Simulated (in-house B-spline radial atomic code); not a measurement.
## Binding energies in Rh+

NIST's tabulated ground configuration is [Kr] 4d8; each binding energy is the energy of the ion with one electron taken from that subshell, relaxed, less that of the parent. Method: Dirac-Hartree-Fock, average of configuration, Fermi nucleus of rms radius 4.4945 fm. Calculated with a radial B-spline atomic code at the basis-set limit. Energies include first-order Breit, QED and recoil terms.

```csv
subshell,X-ray name,binding energy (eV),-ε (eV),relaxation (eV)
1s,K,23236.5,23366.7,62.1
2s,L1,3435.3,3475.2,33.2
2p3/2,L3,3022.2,3062.0,35.4
3s,M1,647.6,662.4,13.7
3p1/2,M2,541.3,556.3,14.0
3p3/2,M3,516.2,530.4,13.7
4s,N1,104.6,108.8,4.0
4p1/2,N2,70.71,74.29,3.46
4p3/2,N3,66.87,70.19,3.26
4d,"N4,5",17.41,19.21,1.82
```

Relaxation = -ε minus the binding energy without Breit, QED and recoil terms.

Emission lines follow as differences of binding energies, with λ = 12398.42 eV·Å / E:

| line | holes | energy (eV) | wavelength (Å) |
| --- | --- | --- | --- |
| K-L3 | 1s → 2p3/2 | 20214.3 | 0.61335 |
| K-M3 | 1s → 3p3/2 | 22720.3 | 0.5457 |
| L1-M3 | 2s → 3p3/2 | 2919.1 | 4.2473 |
| L3-M1 | 2p3/2 → 3s | 2374.6 | 5.2213 |

(1) What screening constant σ does Moseley's law, E = (3/4)·13.6057 eV·(Z - σ)², need for K-L3?

Moseley's non-relativistic formula needs a falling, then negative, screening constant for heavy elements, because relativity binds the 1s electron more strongly than the formula allows.

(2) What does it cost to remove both a 1s and a 4d electron?

(3) What does it cost to remove both a 3p1/2 and a 4p3/2 electron?

## Answers

(1) σ = 0.49.

(2) 23269 eV, which is 15.2 eV more than the two single binding energies together.

(3) 626.33 eV, which is 18.14 eV more than the two single binding energies together.

Time and hardware: 26 timed runs behind this took 0.93 to 1.5 s of wall time each (median 1.1 s), on one thread (processor not recorded).
